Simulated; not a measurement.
Correlation energies from several functionals, in hartree. Species: La3+ [Xe]; Po38+ [Kr] 4d10; Tc2+ [Kr] 4d5; V11+ [Ne] 3s2; O4+ [He] 2s2. Method: non-relativistic Kohn-Sham, PBE, spin-polarised, spherical densities, point nucleus; computed with a radial shooting solver on a logarithmic mesh with Libxc functionals. Every spin shell is full or empty, so the densities are truly spherical. Functionals are evaluated on that one density, not self-consistently.

functional,La3+,Po38+,Tc2+,V11+,O4+
PW92,-5.3514,-5.6201,-3.8597,-1.1850,-0.30772
VWN5,-5.3741,-5.6402,-3.8777,-1.1905,-0.30914
PZ,-5.3522,-5.6352,-3.8516,-1.1846,-0.30716
Wigner,-2.9084,-2.5526,-2.0909,-0.65017,-0.20650
Chachiyo,-5.2848,-5.5792,-3.8028,-1.1698,-0.30179
PBEsol,-3.3904,-3.2840,-2.3944,-0.56980,-0.12483
LYP,-2.8131,-2.6135,-2.0263,-0.56334,-0.12386
P86,-3.4055,-3.4888,-2.3859,-0.59000,-0.12123
OP (B88),-2.7422,-2.6168,-1.9608,-0.54774,-0.13401
TPSS,-3.0036,-2.9013,-2.1077,-0.48089,-0.10277
revTPSS,-3.0364,-2.9189,-2.1336,-0.49021,-0.10735
SCAN,-2.9911,-2.8744,-2.0985,-0.48833,-0.10284
r2SCAN,-3.0107,-2.8832,-2.1135,-0.49340,-0.10319
B95,-3.7037,-3.9646,-2.5503,-0.64488,-0.13225
Tao-Mo,-2.9057,-2.8196,-2.0264,-0.43751,-0.079326

Cost: 5 timed runs behind this took 0.14 to 0.32 s of wall time each (median 0.27 s), on one thread (processor not recorded).
